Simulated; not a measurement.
Bond length: PBE against B3LYP (VWN5) for 6 species with Ge–H bonds (Å; each level at its own relaxed geometries; where no basis is named, def2-TZVP; DFT functionals carry a dispersion term only where D3 is named).

```json
[
 {"species": "GeH2Cl2, singlet", "quantity": "mean Ge–H bond", "PBE": "1.540"},
 {"species": "GeH2(CH3)2, singlet", "quantity": "mean Ge–H bond", "PBE": "1.554"},
 {"species": "C2H10Ge2, [CH3][GeH]([CH3])[GeH3] (Cs), singlet", "quantity": "mean Ge–H bond", "PBE": "1.552"},
 {"species": "C2H8Ge2 (SMILES C=[CH][GeH2][GeH3]), singlet", "quantity": "mean Ge–H bond", "PBE": "1.550"},
 {"species": "Ge2H10Si2 (SMILES [SiH3][SiH]([GeH3])[GeH3]), singlet", "quantity": "mean Ge–H bond", "PBE": "1.549"},
 {"species": "Ge2H8Si2, [SiH3][Ge]([SiH3])=[GeH2] (Cs), singlet", "quantity": "mean Ge–H bond", "PBE": "1.552"}
]
```

**Question.** Predict the sign and size of the difference between PBE and B3LYP (VWN5) for these rows.

**Answer.** Over these rows PBE lies above B3LYP (VWN5) in 6 and below it in 0. Mean signed difference +0.008 Å (median +0.008), mean absolute 0.008 Å. Range: +0.007 (Ge2H10Si2 (SMILES [SiH3][SiH]([GeH3])[GeH3]), singlet) to +0.010 (GeH2Cl2, singlet); nearest: Ge2H10Si2 (SMILES [SiH3][SiH]([GeH3])[GeH3]), singlet.

```csv
species,quantity,PBE,B3LYP (VWN5),PBE − B3LYP (VWN5)
"Ge2H10Si2 (SMILES [SiH3][SiH]([GeH3])[GeH3]), singlet",mean Ge–H bond,1.549,1.541,+0.007
"GeH2(CH3)2, singlet",mean Ge–H bond,1.554,1.546,+0.008
"C2H10Ge2, [CH3][GeH]([CH3])[GeH3] (Cs), singlet",mean Ge–H bond,1.552,1.545,+0.008
"C2H8Ge2 (SMILES C=[CH][GeH2][GeH3]), singlet",mean Ge–H bond,1.550,1.542,+0.008
"Ge2H8Si2, [SiH3][Ge]([SiH3])=[GeH2] (Cs), singlet",mean Ge–H bond,1.552,1.543,+0.009
"GeH2Cl2, singlet",mean Ge–H bond,1.540,1.530,+0.010
```

B3LYP (VWN5) is itself an approximate functional, so these are differences between two approximations. How the rows were picked: each rests on the lowest structure that B3LYP (VWN5) found for a species, here main-group singlets alone whose bonds of this kind lie within 0.06 Å of each other, and only if it has the bonds drawn (isomer and cluster sets apart). 12 such values of this class stand on points that pass the checks (modes over 15 cm⁻¹, clear bonding, no singlet with degenerate open orbitals and, where defined, T1 under 0.022 for singlets or 0.03 for open shells and <S²> within 0.1 of the pure value); species with a large T1 in CCSD(T) are not taken. For 12 of them PBE reaches like points (same bonds, angles within 12°, torsions within 30°, angle sums at three-coordinate atoms within 8°) that pass too. These 6, one a species, are a random draw from those not tabulated elsewhere. Differences are taken before rounding.
